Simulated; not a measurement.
Reaction (atomization): `CC1[SiH2]S1` → 2 C• + 6 H• + S• + Si•

Gas-phase electronic energies from the program, PBE0-D4/def2-TZVP geometries. CCSD(T)/CBS adds triple-zeta CCSD(T) − MP2 to the extrapolated MP2 energy (def2 sets, frozen cores). This one scheme is used for every species, atoms too. Functionals use def2-TZVPP. B3LYP here is the variant with VWN-RPA as its local correlation; programs differ in this. No spin–orbit coupling; open shells (•) take unrestricted orbitals. Spin–orbit coupling would lower the free atoms: a little for C, S, Si.

```csv
level,ΔE (kJ/mol)
B97M-V,3599.0
B3LYP-D4,3558.4
r2SCANh-D4,3569.9
ωB97M-V,3583.9
B2PLYP,3520.3
PBE,3602.8
revPBE,3486.2
r2SCAN0,3541.4
```

Question: What does CCSD(T)/CBS give? (An estimate is asked.)

Answer: The calculation gave: +3569.1 kJ/mol. The listed levels differ from it by 29.9, -10.7, 0.8, 14.8, -48.8, 33.7, -82.9, -27.7 kJ/mol.

Largest T1 diagnostic among the species: 0.012.

Leaving LDA and LC-ωPBE aside and taking each functional with its dispersion term where it has one, the values, not all of them listed here, spread over 144.9 kJ/mol, from BHLYP-D4 to PBE-D4. LDA lies +449.6 kJ/mol from PBE without D4, its usual overbinding. From BLYP to BHLYP (50 % exact exchange), in def2-TZVPP and without D4, ΔE moves by −35.1 kJ/mol: exact exchange takes away binding that semilocal exchange gives to molecules.

For atomizations the MP2-based limit and the directly extrapolated one differ by several kJ/mol either way, and by 10 to 25 for some Ge, Se and Sn compounds, so smaller differences from it don't rank the levels.

Wall times of runs on species here (10 atoms): LC-wPBE/def2-TZVPP single point, 3.8 s; PBE0-D4/def2-TZVPP single point, 4.4 s; B3LYP-D4/def2-TZVPP single point, 7 s; B97M-V/def2-TZVPP single point, 14 s; PBE0-D4/def2-TZVP relaxation, 35 s; PBE0-D4/def2-TZVP vibrational analysis, 3.2 min. They ran on 2 threads of Arm Neoverse V1. The hosts were shared with other jobs. The program was a development build.
